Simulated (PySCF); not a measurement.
Geometries of 2 isomers of C2H3FSe, from PySCF 2.14.0, PBE0-D3(BJ)/def2-SVP geometry optimisation, gas phase. One conformer each, no zero-point energy, no frequencies.

Problem. Which isomer lies lower at this level?
A.
```xyz
7
angstrom
C     -0.678   -0.105   -0.123
C      0.764    0.113    0.153
F      1.227   -0.806    0.988
Se     1.817    1.357   -0.490
H     -1.224   -0.209    0.828
H     -0.801   -1.057   -0.668
H     -1.098    0.713   -0.717
```
B.
```xyz
7
angstrom
F     -1.013   -1.295    0.368
C     -0.665   -0.039    0.007
C      0.801    0.190   -0.062
Se     2.050   -0.996    0.230
H     -1.102    0.688    0.721
H     -1.100    0.197   -0.986
H      1.065    1.226   -0.329
```

Solution. A. That is `CC(F)=[Se]`, 13.7 kcal/mol below the other.

```tsv
SMILES	atoms numbered as above	E (Eh)	relative (kcal/mol)	relative (kJ/mol)	dipole (D)
CC(F)=[Se]	[CH3:1][C:2]([F:3])=[Se:4]	-2578.49252	0.0	0.0	2.43
FCC=[Se]	[F:1][CH2:2][CH:3]=[Se:4]	-2578.47074	13.7	57.2	2.80
```

Time and hardware: of two timed runs behind this (PBE0-D3(BJ)/def2-SVP geometry optimisation; inputs of 7 atoms), the shorter took 16 s of wall time and the longer 21 s, on one thread of Arm Neoverse V1 (where recorded). Some hosts were shared, so the times are rough.
